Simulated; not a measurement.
Effect of the nuclear size on the radon ion Rn2+, [Hg] 6p4. Method: Dirac Kohn-Sham, PBE, spin-unpolarised, spherical densities, finite nucleus; open shells fill j = l - 1/2 first; Fermi nuclear charge, rms radius 5.6915 fm; computed with a radial shooting solver on a logarithmic mesh with Libxc functionals. The rms radius is varied about that value; shifts are against it.

rms radius (fm)  total energy shift (eV)  density at nucleus (e/bohr^3)  1s1/2 shift (meV)  2s1/2 shift (meV)  5p1/2 shift (meV)  6s1/2 shift (meV)  6p1/2 shift (meV)  6p3/2 shift (meV)  7s1/2 (empty) shift (meV)
4.9402                             -49.9                      4.027e+06             -19700              -3110              0.102              -6.58              0.415              0.807                      -1.24
5.4923                             -13.6                      3.825e+06              -5360               -847              0.026              -1.79              0.113              0.220                     -0.337
5.6915                                 0                       3.76e+06              0.000              0.000              0.000              0.000              0.000              0.000                      0.000
6.181                               34.5                      3.613e+06              13600               2150             -0.063               4.54             -0.286             -0.557                      0.855
6.881                               86.2                      3.429e+06              34000               5370             -0.146               11.4             -0.714              -1.39                       2.14

Slopes of the eigenvalues against <r^2> in GHz/fm^2, as finite differences over the two radii next to the reference (eigenvalue slopes, not the field-shift constants of lines): 1s1/2 570000, 2s1/2 90100, 5p1/2 -2.68, 6s1/2 190, 6p1/2 -12.0, 6p3/2 -23.4, 7s1/2 (empty) 35.9.

Time and hardware: 5 timed runs behind this needed 0.21 to 0.24 s of wall time each (median 0.21 s), on one thread (processor not recorded).
